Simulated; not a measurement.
The thallium ion Tl25+, 56 electrons, occupied as [Ar] 3d10 4s2 4p5.5 4d10 4f10.5 (fractional occupations, a model configuration). Calculated with a radial shooting solver on a logarithmic mesh with Libxc functionals: scalar-relativistic Kohn-Sham, PBE, spin-polarised, spherical densities, finite nucleus; open shells are filled with parallel spins first (spin-orbit coupling, left out, can overturn this in heavy ions); Fermi nuclear charge, rms radius 5.4759 fm.

Unscreened Slater integrals over Kohn-Sham orbitals (cm^-1). They are taken over the spin-up orbitals. Empty in this configuration: 5s.

integral,value
"F0(4f,4f)",479760
"F2(4f,4f)",248960
"F4(4f,4f)",161130
"F6(4f,4f)",117450
"F0(4f,4d)",471870
"F2(4f,4d)",236400
"F4(4f,4d)",153740
"G1(4f,4d)",260300
"G3(4f,4d)",173240
"G5(4f,4d)",125400
"F0(4f,4p)",479260
"F2(4f,4p)",243660
"G2(4f,4p)",205400
"G4(4f,4p)",146880
"F0(4f,5s)",316620
"G3(4f,5s)",37996
"F0(4d,4d)",470470
"F2(4d,4d)",240660
"F4(4d,4d)",162700
"F0(4d,4p)",477130
"F2(4d,4p)",245830
"G1(4d,4p)",309550
"G3(4d,4p)",196270
"F0(4d,5s)",316230
"G2(4d,5s)",36998
"F0(4p,4p)",484970
"F2(4p,4p)",253910
"F0(4p,5s)",318160
"G1(4p,5s)",30643
"F0(5s,5s)",264870

Derived for the open shells (J is the average intra-shell exchange parameter used in DFT+U). 4p: J = F2/5 = 50780 cm^-1. 4f: F4/F2 = 0.647, F6/F2 = 0.472, J = (286 F2 + 195 F4 + 250 F6)/6435 = 20510 cm^-1.

Time and hardware: the calculation behind this took 0.23 s of wall time on one thread (processor not recorded).
